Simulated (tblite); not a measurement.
C2H10Al2O4, singlet, at a GFN2-xTB geometry (such geometries of metal compounds can be far from the true shape); GFN1-xTB in tblite.

Input for tblite:
```
$ tblite run mol.xyz --method gfn1 --charge 0 --spin 0 --spin-polarized --json tblite.json --no-restart

# file mol.xyz
18

Al     1.27861664    -0.10478913    -0.00879224
Al    -1.27847983     0.10484609     0.02037651
C     -0.03670196     1.75562341    -0.31964601
H      0.98916116     1.90607584     0.06485734
H     -0.64017985     2.51850419     0.18371512
H     -0.01312590     2.02294181    -1.37683142
O      1.80905857    -0.01905133     1.54985466
H      2.01234836    -0.03476708     2.47020330
O      2.29792983     0.02830284    -1.29494058
H      2.83484455     0.05258999    -2.06927220
C      0.02934674    -1.75868539    -0.30314788
H     -0.98713227    -1.90523122     0.10693582
H      0.64463238    -2.51665061     0.19329687
H     -0.01915844    -2.03638178    -1.35680243
O     -1.77195451     0.03449775     1.59188330
H     -1.95345427     0.05928468     2.51657720
O     -2.32786724    -0.04076578    -1.23997014
H     -2.88291617    -0.07260220    -2.00112969
```

The log (banner, timings and long lists left out):

```
xTB calculator
 | screened Coulomb repulsion
 | Coulomb electrostatics
 |  * isotropic Klopman-Ohno-Mataga-Nishimoto electrostatics
 |  * onsite third-order electrostatics
 | DFT-D3(BJ) dispersion correction
 | Interactions (1)
 | [1] spin polarization

halogen bonding energy    0.0000000000000E+00 Eh
repulsion energy          2.5253130396673E-01 Eh
dispersion energy        -7.4889389475683E-03 Eh
interaction energy        0.0000000000000E+00 Eh
number of electrons       4.8000000000000E+01 e
integral cutoff           4.0000000000000E+01 bohr

------------------------------------------------------------
  cycle        total energy    energy error   density error
------------------------------------------------------------
      1     -30.77152778301  -3.1016570E+01   4.9299202E-01
      2     -31.16350331078  -3.9197553E-01   2.4949613E-01
      3     -31.17284667863  -9.3433678E-03   7.3561004E-02
      4     -31.15334266362   1.9504015E-02   6.0379268E-02
      5     -31.17407077884  -2.0728115E-02   4.1167660E-02
      6     -31.19276178175  -1.8691003E-02   5.9738585E-03
      7     -31.19316606476  -4.0428301E-04   5.1132707E-04
      8     -31.19316748758  -1.4228160E-06   2.6417189E-04
      9     -31.19316820108  -7.1350198E-07   5.8578392E-05
     10     -31.19316823558  -3.4502687E-08   1.1490640E-05
------------------------------------------------------------

electronic energy        -3.1438210600601E+01 Eh
total energy             -3.1193168235582E+01 Eh

Post processing:
 | Mayer-Wiberg bond orders

[Info] JSON dump of results written to 'tblite.json'
```
